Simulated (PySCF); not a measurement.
Isomers of C2H2N2. Isolated molecules, 0 K electronic values unless said otherwise. Strings in code marks are SMILES.

All values below come from PBE-D3(BJ)/def2-TZVP // B3LYP-D3(BJ)/def2-TZVP run with PySCF. All candidates: neutral, multiplicity 1. 

- HOMO: -6.01 eV
- LUMO: -2.92 eV
- HOMO–LUMO gap: 3.09 eV

Problem. Name which member has these values.
A) `C=NC#N`
B) `[H]/N=c1\cn1`
C) `N=C=C=N`

Solution. B, `[H]/N=c1\cn1`. The others give `C=NC#N`: -7.16 eV, -3.56 eV, 3.61 eV; `N=C=C=N`: -5.09 eV, -3.69 eV, 1.40 eV
